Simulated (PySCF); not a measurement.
Point groups of optimised structures. Method used: PBE0/pcSseg-1 in PySCF (dipole) on a GFN2-xTB geometry, gas phase. The symmetry is that of the one conformer found, every atom within 0.08 Å of its image; none is proved a minimum here.

Point group, rotor type and polarity of `[CH3:1][c:2]1[n:3][n:4][s:5][c:6]1[CH:7]1[CH2:8][CH2:9]1` with S5–C6–C7–C8 35°, H–C1–C2–N3 1° (nearest H)?

Cs; asymmetric top; symmetry number 1; 2 operations, which sort the 17 atoms into 13 sets; dipole 4.67 D, in the ab plane, which is the mirror; heavy atoms equivalent by symmetry: C8/C9.

What symmetry has `[CH3:1][SiH2:2][CH2:3][CH2:4][c:5]1[n:6][cH:7][cH:8][o:9]1` with C1–Si2–C3–C4 -66°, Si2–C3–C4–C5 67°, C3–C4–C5–N6 -118°?

C1; asymmetric top; symmetry number 1; this conformer is chiral (no improper operation); dipole 1.62 D.

What symmetry has `[F:1][CH2:2][c:3]1[cH:4][cH:5][n:6][n:7][cH:8]1` with F1–C2–C3–C4 0°?

Cs; asymmetric top; symmetry number 1; 2 operations, which sort the 13 atoms into 12 sets; dipole 3.24 D, in the ab plane, which is the mirror; A, B, C = 5420, 1473, 1167 MHz.

`[CH2:1]=[CH:2][c:3]1[cH:4][c:5]([S:6][CH3:7])[n:8][nH:9]1` with C1–C2–C3–C4 0°, C4–C5–S6–C7 180°, H–C7–S6–C5 -60° (nearest H): symmetry, top, dipole?

Cs; near-prolate asymmetric top; symmetry number 1; 2 operations, which sort the 17 atoms into 16 sets; dipole 2.44 D, in the ab plane, which is the mirror; A, B, C = 4465, 728.0, 628.4 MHz; heavy atoms equivalent by symmetry: none.

What symmetry has `[CH3:1][S:2][c:3]1[cH:4][n:5][n:6][c:7]([CH3:8])[cH:9]1` with C1–S2–C3–C4 1°, H–C1–S2–C3 61° (nearest H), H–C8–C7–N6 -1° (nearest H)?

Cs; asymmetric top; symmetry number 1; 2 operations, which sort the 17 atoms into 15 sets; dipole 3.68 D, in the ab plane, which is the mirror; A, B, C = 3338, 871.2, 697.0 MHz.

Timing: 5 timed runs behind this (PBE0/pcSseg-1 NMR shielding; inputs of 13 to 20 atoms) took 28 s to 2 min of wall time each (median 1.8 min), on one thread of various Arm Neoverse and Intel Xeon processors (where recorded). Some hosts were shared, so the times are rough.
